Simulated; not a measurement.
CH7ClSi3 can be A, `C[Si]1(Cl)[SiH2][SiH2]1`, or B, `[SiH3]C1(Cl)[SiH2][SiH2]1`.

Computed with an electronic-structure code on PBE0-D4/def2-TZVP structures; ΔE is electronic, products minus reactants. CCSD(T)/CBS is the MP2 limit (def2-TZVPP, def2-QZVPP) plus CCSD(T) − MP2 in def2-TZVPP, frozen cores. DFT in def2-TZVPP. B3LYP here is the variant with VWN-RPA as its local correlation; programs differ in this. Close contacts that the SMILES don't draw, and that count in the energies: H···Si 1.61 Å in `[SiH3]C1(Cl)[SiH2][SiH2]1`.

A:

Z-matrix (Å, degrees):
```
C
Si 1 1.863
H 1 1.093 2 109.6
H 1 1.092 2 110.4 3 119.7
H 1 1.092 2 110.4 3 -119.7
Cl 2 2.064 1 111.1 3 179.9
Si 2 2.325 1 121.5 3 36.3
Si 2 2.325 1 122.0 3 -36.7
H 7 1.484 2 120.1 1 142.0
H 7 1.487 2 118.8 1 -3.7
H 8 1.486 2 120.1 1 2.6
H 8 1.484 2 118.7 1 -143.1
```

B:

```xyz
12

Si   -0.472    1.693   -0.123
C    -0.667   -0.159   -0.006
Cl   -2.306   -0.592    0.593
Si    0.669   -1.146    0.796
Si   -0.156   -1.201   -1.582
H    -1.239    2.220   -1.283
H    -0.972    2.343    1.115
H     0.971    2.003   -0.305
H     1.985   -0.512    1.017
H     0.240   -2.045    1.887
H     1.145   -0.402   -1.696
H     0.802   -2.202   -0.412
```

Q: Which is lower in electronic energy at CCSD(T)/CBS, and by how much? (An estimate is asked.)

A: the program gave: A, by 223.9 kJ/mol.

Q: Give E(B) − E(A) in kJ/mol with B3LYP, ωB97M-V, PBE-D4, B2PLYP, B3LYP-D4, HF/def2-TZVPP, CCSD/def2-TZVPP. (Estimate.)

A: Computed: B3LYP 233.9, ωB97M-V 209.1, PBE-D4 236.7, B2PLYP 228.0, B3LYP-D4 222.6, HF/def2-TZVPP 240.3, CCSD/def2-TZVPP 224.1. None reverses the order clearly.

Largest T1 diagnostic: 0.015.

The D4 term adds −11.3 kJ/mol with B3LYP and −5.3 kJ/mol with PBE0; it sums over pairs of atoms, weighted by their polarisabilities, and B3LYP, whose exchange is more repulsive, gets the larger term. From PBE to PBE0 (25 % exact exchange), in def2-TZVPP and without D4, E(B) − E(A) moves by +5.6 kJ/mol.

Wall-clock times of runs on species here (12 atoms): PBE-D4/def2-TZVPP single point (2 runs), 1.5 to 3.1 s each; PBE0-D4/def2-TZVPP single point (2 runs), 2.2 to 4.3 s each; B3LYP-D4/def2-TZVPP single point (2 runs), 3.3 to 7 s each; MP2/def2-QZVPP single point (2 runs), 12 to 26 s each; PBE0-D4/def2-TZVP relaxation (2 runs), 12 to 54 s each; CCSD(T)/def2-TZVPP single point (2 runs), 78 s to 3.1 min each. They ran on 4 threads of AMD EPYC 9R45 or Arm Neoverse V2. The hosts were shared, and the program was a development build.
